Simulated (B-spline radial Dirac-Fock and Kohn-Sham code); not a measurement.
**Electron momentum distribution of Ts: Compton profiles**

System: neutral tennessine, configuration 1s2 2s2 2p6 3s2 3p6 3d10 4s2 4p6 4d10 4f14 5s2 5p6 5d10 5f14 6s2 6p6 6d10 7s1 7p6 (an excited configuration).

Level of theory: the impulse approximation on configuration-average Dirac-Fock orbitals; an atomic code on a B-spline grid. pz is in atomic units of momentum; subshell profiles are per electron, for a selection of subshells; open shells are spread over both j values by their weights.

| pz | J total | J 3p3/2 | J 4f7/2 | J 6p3/2 | J 7p3/2 |
| --- | --- | --- | --- | --- | --- |
| 0 | 13.80 | 0.0280 | 0.0318 | 0.240 | 0.771 |
| 0.1 | 13.77 | 0.0280 | 0.0318 | 0.240 | 0.769 |
| 0.14 | 13.73 | 0.0280 | 0.0318 | 0.240 | 0.766 |
| 0.2 | 13.63 | 0.0280 | 0.0318 | 0.240 | 0.752 |
| 0.29 | 13.33 | 0.0280 | 0.0318 | 0.240 | 0.704 |
| 0.42 | 12.59 | 0.0280 | 0.0318 | 0.239 | 0.575 |
| 0.6 | 11.29 | 0.0280 | 0.0318 | 0.235 | 0.351 |
| 0.85 | 9.750 | 0.0280 | 0.0318 | 0.223 | 0.129 |
| 1.2 | 8.470 | 0.0280 | 0.0318 | 0.191 | 0.0292 |
| 1.7 | 7.211 | 0.0280 | 0.0318 | 0.125 | 0.0194 |
| 2.5 | 5.483 | 0.0279 | 0.0318 | 0.0420 | 0.00982 |
| 3.6 | 4.225 | 0.0278 | 0.0318 | 0.0176 | 0.00195 |
| 5.1 | 3.168 | 0.0275 | 0.0317 | 0.0134 | 0.00150 |
| 7.3 | 1.994 | 0.0262 | 0.0306 | 0.00301 | 0.000334 |
| 10 | 1.370 | 0.0231 | 0.0267 | 0.00217 | 0.000212 |
| 15 | 0.7782 | 0.0146 | 0.0151 | 0.000452 | 4.56e-05 |
| 21 | 0.4212 | 0.00588 | 0.00542 | 0.000268 | 2.59e-05 |
| 31 | 0.1833 | 0.00145 | 0.000792 | 6.27e-05 | 6.14e-06 |
| 44 | 0.07862 | 0.00124 | 7.35e-05 | 2.04e-05 | 1.97e-06 |
| 62 | 0.03179 | 0.000696 | 4.34e-06 | 1.43e-05 | 1.38e-06 |
| 89 | 0.01228 | 0.000183 | < 1e-6 | 3.94e-06 | < 1e-6 |

J(0) = 13.80. The 7p3/2 subshell gives the largest part, 22 %.

Mean momentum ⟨p⟩ by subshell (a.u.): 1s1/2 201, 2s1/2 70.4, 2p1/2 89.8, 2p3/2 55.3, 3s1/2 32.0, 3p1/2 38.1, 3p3/2 28.0, 3d3/2 33.5, 3d5/2 31.4, 4s1/2 17.1, 4p1/2 19.3, 4p3/2 15.4, 4d3/2 17.5, 4d5/2 16.6, 4f5/2 18.6, 4f7/2 18.2, 5s1/2 9.30, 5p1/2 10.1, 5p3/2 8.27, 5d3/2 8.81, 5d5/2 8.39, 5f5/2 8.31, 5f7/2 8.12, 6s1/2 4.61, 6p1/2 4.85, 6p3/2 3.75, 6d3/2 3.46, 6d5/2 3.23, 7s1/2 1.76, 7p1/2 1.69, 7p3/2 1.07.

Values without a named source are computed, but for edge energies of neutral atoms, which are taken from tables.
